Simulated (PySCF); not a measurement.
**Does the structure fit the spectrum?**

A compound C3H7N3OSi gives the data below (simulated from a calculation) and was assigned the structure `COc1cnn([SiH3])n1`.

$^{13}$C{$^{1}$H} NMR (computed): δ 177.9 (C), 126.9 (C), 24.6 (CH3).

$^{1}$H NMR (600 MHz, computed): δ 5.83 (br s, 1H), 5.02 (s, 1H), 3.21 (s, 3H), 0.88 (br s, 2H).

Calculated, not measured (PySCF 2.14.0 with density-fitted response routines): geometry from GFN2-xTB, NMR shieldings at PBE0/pcSseg-1/GIAO. One conformer, equivalent nuclei averaged, gas phase, non-relativistic Hamiltonian.

Shifts are taken against calculated references (same method and geometry level): TMS for $^{1}$H (σ = 31.72 ppm), $^{13}$C (σ = 186.93 ppm).

Task: Compare with the shifts computed for the proposed structure, pairing carbons in order of shift.

Result: Atoms are numbered as in `[CH3:1][O:2][c:3]1[cH:4][n:5][n:6]([SiH3:7])[n:8]1`. Hydrogens are named by the atom that carries them.

| atom | computed for proposal | given list | difference |
| --- | --- | --- | --- |
| C3 | 172.7 | 177.9 | -5.2 |
| C4 | 128.0 | 126.9 | +1.1 |
| C1 | 58.1 | 24.6 | +33.5 |

The rms difference is 19.6 ppm and the largest +33.5 ppm at C1 (methyl carbon bonded to O). The carbon types in order of shift don't match either: C, CH, CH3 for the proposal against C, C, CH3 in the data. The proposal doesn't fit.

Task: Which isomer fits?

Result: SMILES CNC(=O)[Si@@H](N)C#N.

1. Carbon types of the structure: 2 × C, 1 × CH3, leaving 4 H on heteroatoms.
2. δC 177.9: carbonyl carbon.
3. δC 126.9: nitrile carbon; this is the usual window of a C≡N carbon, which has no attached hydrogen.
4. δH 5.83: hydrogen on an amide-type nitrogen; labile proton, position sensitive to the medium.
5. δH 0.88: hydrogen on a nitrogen bonded to Si; exchangeable; this is the value without hydrogen bonding to other molecules.

Other isomers checked: COc1ncnn1[SiH3] (rms 26.0 ppm).

The data come from this structure; uniqueness wasn't tested.

OH and NH positions are those of a molecule without intermolecular hydrogen bonds; in solution they move with solvent, concentration and temperature, and exchange usually removes their couplings. Shifts are as computed. Against solution values, carbons near 30 ppm lie about +3 ppm off and those near 130 ppm about +5 ppm. Of 1309 compounds with measured shifts, 239 miss one by over three times the rms of a fit or turn the order of signals round; such compounds aren't used in these exercises. Hydrogen bonding in solution deshields acid and N–H amide carbonyl carbons by as much as 10 ppm beyond these values. Multiplicities follow the n + 1 count of equivalent neighbours, as no J values were calculated; m marks all less simple cases, F and P coupling included.

Cost: 3 timed runs behind this (PBE0/pcSseg-1 NMR shielding; inputs of 15 atoms) took 50 to 84 s of wall time each, on one thread of Arm Neoverse N1 (where recorded). Some hosts were shared, so the times are rough.
